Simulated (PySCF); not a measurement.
Stepwise substitution at one centre (Ge OCH3-SH). Gas-phase values, no solvent. One relaxed conformer stands for each flexible species; it need not be the lowest. Strings in code marks are SMILES.

All values below come from B3LYP-D3(BJ)/def2-TZVP // PBE0-D4/def2-SVP (PySCF). B3LYP has the VWN-RPA correlation part, as in Gaussian. Excitations are Tamm–Dancoff values on a coarser integration grid. The basis has no diffuse functions, so Rydberg states are missing or too high.

```csv
species,S1 oscillator strength,S1 excitation (TDA) (eV),HOMO–LUMO gap (eV),T1 excitation (TDA) (eV)
0 of 4 OCH3 replaced by SH,0.014,6.65,7.75,6.24
1 of 4 OCH3 replaced by SH,0.013,5.88,7.11,5.41
2 of 4 OCH3 replaced by SH (`[O](C)[Ge]([O]C)([SH])[SH]`),0.019,5.54,6.67,5.09
3 of 4 OCH3 replaced by SH (`C[O][Ge]([SH])([SH])[SH]`),0.016,4.93,5.95,4.50
4 of 4 OCH3 replaced by SH (`[SH][Ge]([SH])([SH])[SH]`),0.015,4.74,5.71,4.33
```
